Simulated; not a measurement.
PBE against CCSD(T) for BeF. Each level is taken at its own relaxed geometries (where no basis is named, def2-TZVP; correlated levels with the program's default frozen cores; DFT functionals carry a dispersion term only where D3 is named; B3LYP without a tag has the VWN-RPA local term).

The structure compared is the lowest at CCSD(T) among those that both levels reach and that pass the checks made (modes over 15 cm⁻¹, clear bonding, no singlet with degenerate open orbitals and, where defined, T1 under 0.022 for singlets or 0.03 for open shells and <S²> within 0.1 of the pure value). Its geometry at PBE:

```xyz
2

Be    -0.3273    -0.3472    -0.5000
F      0.3273     0.3472     0.5000
```
Charge 0, spin multiplicity 2.

| quantity | B3LYP/6-31G* | LDA/6-31G* | PBE | r2SCAN | B3LYP (VWN5) | PBE0 | CCSD(T) |
|---|---|---|---|---|---|---|---|
| mean F–Be bond of the doublet (Å) | 1.369 | 1.364 | 1.382 | 1.374 | 1.373 | 1.370 | (withheld) |
| highest mode of the doublet (cm⁻¹) | 1288 | 1294 | 1195 | 1226 | 1225 | 1235 | (withheld) |

Problem. Estimate the withheld CCSD(T) values from the levels shown.

Solution. 
- mean F–Be bond of the doublet (Å), CCSD(T): 1.375
- highest mode of the doublet (cm⁻¹), CCSD(T): 1229

PBE − CCSD(T): mean F–Be bond of the doublet (Å) +0.007; highest mode of the doublet (cm⁻¹) -34.

Open shells are unrestricted. CCSD(T) started from a stationary point reached with PBE0/def2-TZVP. Multiplicity 4 is left out (unconverged or unlike at the two levels, or too high above the lowest end found). The multiplicity alone is fixed; the levels may sit in different spatial states. 

CCSD(T) is a level with limits of its own, so these are differences from it and not errors. Differences are taken before rounding.
Like structures have the same bonds, angles within 12° and torsions within 30°; open shells and d-metal species must also agree within 0.045 Å and 12 % in the top mode, and such a diatomic may not be both longer by over 0.015 Å and stiffer by over 3 % at one level, to screen out the grossest mismatches of electronic state.
CCSD(T): Frozen core orbitals: 1, fewer than the noble-gas cores hold.
Bonds are judged by distance (1.2 times the sum of covalent radii, 1.32 for bridging hydrogen, 1.5 where pieces are held stiffly; atoms across a flat four-ring of two O, N, S or halogen bridges, and doubly bridged s-block atoms, are not joined).
